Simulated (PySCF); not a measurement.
Method: PySCF with PBE-D3(BJ)/def2-TZVP // PBE0-D3(BJ)/def2-SVP. All species are isolated molecules in the gas phase. One relaxed conformer stands for a flexible species; it need not be the lowest. Excitations are Tamm–Dancoff values on a coarser integration grid. The basis has no diffuse functions, so Rydberg states are missing or too high.

Reference species (SMILES): `c1csc(-c2ccc[se]2)c1` (S–C–C–Se torsion 180°) (neutral, multiplicity 1).

| Item | Value |
|---|---|
| S1 oscillator strength | 0.524 |
| hole reorganisation energy (four-point) | 0.309 eV |
| LUMO | -2.21 eV |
| S1 excitation (TDA) | 3.88 eV |

After one change: the S1 oscillator strength goes up by 0.028; the hole reorganisation energy (four-point) falls by 0.025 eV; the LUMO rises by 0.31 eV; the S1 excitation (TDA) increases by 0.29 eV.

Question: Name the change that produced these shifts. The new species is one of these.
(A) `F[Si]1(F)C=CC=C1c1cccs1` (Si–C–C–S torsion 180°)
(B) `C1=[CH][GeH2][C](c2cccs2)=C1` (Ge–C–C–S torsion 180°)
(C) `c1coc(-c2cccs2)c1` (O–C–C–S torsion 180°)
(D) `B1C=CC=C1c1cccs1` (C–C–C–S torsion 0°)

Answer: C, `c1coc(-c2cccs2)c1` (O–C–C–S torsion 180°)
